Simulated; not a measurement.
The numbers below are computed, except where a source is named.
Pm IV, 58 electrons, occupied as [Xe] 4f4.

Level of theory: Dirac Kohn-Sham, B86b exchange with PBE correlation, spin-unpolarised, spherical densities, finite nucleus; open shells fill j = l - 1/2 first; Fermi nuclear charge, rms radius 4.962 fm (a radial shooting solver on a logarithmic mesh with Libxc functionals).

Energy parts (eV):
part                      energy
total                 -272822.43
kinetic                294989.85
electron-nucleus      -665725.91
Hartree                104163.14
exchange-correlation    -6249.51

Orbitals (lengths in bohr, moments of r in powers of bohr; r(90%) holds 90 % of the orbital's charge):
orbital  occ.  eigenvalue (eV)  r(90%)      <r^4>  small-component weight
1s1/2       2        -45009.19  0.0419  1.417e-06                5.13e-02
2s1/2       2        -7340.441   0.153  0.0002288                1.12e-02
2p1/2       2        -6953.008   0.136  0.0001427                1.13e-02
2p3/2       4        -6392.719   0.144  0.0001825                1.05e-02
3s1/2       2        -1625.482   0.382   0.009085                3.50e-03
3p1/2       2        -1459.323   0.375   0.008353                3.45e-03
3p3/2       4        -1346.676   0.393    0.01005                3.24e-03
3d3/2       4        -1057.820   0.366   0.007467                3.12e-03
3d5/2       6        -1033.417   0.371   0.007908                3.06e-03
4s1/2       2        -348.0464   0.850     0.2276                1.10e-03
4p1/2       2        -284.7582   0.883     0.2627                1.03e-03
4p3/2       4        -260.0697   0.924     0.3148                9.58e-04
4d3/2       4        -155.8902    1.02     0.4658                8.03e-04
4d5/2       6        -151.4807    1.04     0.4937                7.84e-04
4f5/2       4         -31.8188    1.59      3.155                4.45e-04
4f7/2       0         -31.2906    1.61      3.307                4.38e-04
5s1/2       2         -69.1560    2.02      7.175                2.44e-04
5p1/2       2         -51.5479    2.26      11.31                1.98e-04
5p3/2       4         -47.9054    2.37      13.71                1.81e-04

The highest occupied level is 4f5/2 at -31.819 eV. For comparison, the ionisation energy in NIST's Atomic Spectra Database is 41.2 eV (semi-empirical). In exact Kohn-Sham theory the highest level is minus the ionisation energy, but local and semilocal functionals leave it too shallow, through self-interaction and a potential that decays too fast; potentials with the right tail come closer. The density falls to 0.001 e/bohr^3 at r = 3.35 bohr.

Run on one thread of a shared host, so times are rough (Arm Neoverse N1): 0.18 s of CPU time, 0.18 s wall, 14 iterations on 2213 mesh points.

Beside tabulated values, note that spin-unpolarised runs miss the spin-polarisation part of the exchange energy of open shells.
